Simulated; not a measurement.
Input (B2PLYP/def2-TZVPD):

Input:
```yaml
crystal:
  periodic: [false, false, false]
  atoms:
    - {symbol: Nb, position_ang: [0.03307259, 0.22842254, -0.15750494]}
    - {symbol: O, position_ang: [1.32498639, -0.84746528, -0.39242662]}
    - {symbol: F, position_ang: [-1.32842968, -0.28728909, 1.06634619]}
basis:
  gaussian:
    orbitals: def2-TZVPD
hamiltonian:
  xc: {name: B2PLYP}
magnetization: {spin_polarized: true, initial_magnetization: 2}
correlation: {electrons: outside_noble_gas}
```

Output:

```
Functional definition: B2PLYP
integrals: 0.10 GiB planned
865 factors; integrals over basis functions are off by at most 9.2e-4 eV
mean field: 0.56 GiB planned
mean field evaluation 1: about -6294.6477 eV, gradient 5.3e1 eV
mean field evaluation 2: about -6294.7267 eV, gradient 5.3e1 eV
mean field evaluation 4: about -6304.1186 eV, gradient 1.6e1 eV
mean field evaluation 8: about -6304.9885 eV, gradient 8.5e-1 eV
mean field evaluation 16: about -6305.0285 eV, gradient 4.6e-2 eV
mean field evaluation 32: about -6305.0289 eV, gradient 6.4e-5 eV
mean field evaluation 64: about -6229.1519 eV, gradient 7.5e1 eV
mean field -6305.02892784 eV, -231.7055393960 hartree, gradient 5.5e-6 eV, S^2 2.013268; 4 other end points of the search recorded, 0 dependent functions left out
6 core orbitals not correlated
reference -6305.02907221 eV, -231.7055447015 hartree; 10, 8 occupied and 104, 106 virtual orbitals, 865 factors
second order -22.01644021 eV of doubles, -0.00000000 eV of singles
Total energy: -6310.97351107 eV, -231.9239988002 hartree
```

The spin state was set by rule; other spins were not relaxed.
